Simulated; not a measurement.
A structure relaxed at r2SCAN-D4/def2-SVP, charge 0, singlet:

Cartesian coordinates in Å:
```
Co -0.019 0.048 -0.043
H -0.443 1.096 -0.988
C 0.495 -1.223 1.102
O 0.825 -2.038 1.836
C 1.091 1.349 0.434
O 1.782 2.227 0.696
C 0.312 -0.780 -1.579
O 0.505 -1.263 -2.602
C -1.720 0.216 0.439
O -2.826 0.369 0.704
```

Task: Give its formula, name or SMILES and point group.

Result: CoH(CO)4 (C₄HCoO₄). Point group C3v (tolerance 0.1 Å).

Task: Summarise the bond lengths by kind (pairs closer than 1.2 times the sum of covalent radii, bridged metal pairs left out).

Result: 4 × C–Co 1.78 to 1.79 Å; 4 × C–O 1.15 Å; 1 × Co–H 1.47 Å. The metal has 5 neighbours: H 1.47 Å, C 1.79 Å, C 1.78 Å, C 1.78 Å, C 1.78 Å.

The r2SCAN-D4/def2-SVP relaxation behind this (10 atoms in its input) needed 18 s of wall time on 4 threads of Arm Neoverse V2. The host was shared, so the time is rough. The program was a development build.
